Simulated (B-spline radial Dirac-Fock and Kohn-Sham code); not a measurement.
# How the binding energies of Fm⁸⁷⁺ add up

System: fermium as Fm⁸⁷⁺ in the configuration 1s2 2s2 2p6 3s2 3p1; nuclear rms radius 5.8852 fm (A = 257).

Level of theory: ΔSCF Dirac-Fock with Breit, self-energy and vacuum polarisation, finite nucleus, configuration average; a B-spline atomic structure program. Correlation energy is missing from these numbers. Energies are counted from the vacuum level.

All terms are in eV, carry their sign (relaxation lowers the binding energy) and add up to the binding energy; ⟨r⟩ is the mean radius of the orbital in the initial state.

```csv
subshell,−ε (Koopmans),relaxation,Breit,self-energy,vacuum polarisation,binding energy,⟨r⟩ (bohr)
1s,152190.8,-36.06,-624.93,-485.68,138.02,151182.2,0.012
2s,36480.9,-5.68,-78.56,-86.84,24.08,36333.9,0.049
2p1/2,35650.7,-9.12,-132.29,-12.56,4.00,35500.7,0.039
2p3/2,29650.2,-5.34,-61.16,-9.11,-0.54,29574.0,0.050
3s,14698.2,-0.48,-20.23,-23.52,6.55,14660.5,0.121
3p,13342.2,-0.45,-20.66,-3.70,0.33,13317.7,0.129
```

For the deepest level, K (1s), the Breit terms make up -0.413 % of the binding energy, QED -0.230 % and orbital relaxation -0.024 %.

Going to the tabulated ground configuration of the next ion removes an electron from M2,3 (3p), computed at 13317.7 eV. NIST lists 14400 ± 250 eV as the ionisation energy of this species (theoretical), +1082.31 eV from the computed value. Where a p, d or f shell is open in either ion the computed value averages over both j values and all terms, while the table refers to the lowest levels; that difference holds spin-orbit splitting (largest in heavy or highly charged ions), term energies where several electrons share open shells, and correlation, and it can reach 10 % or more.
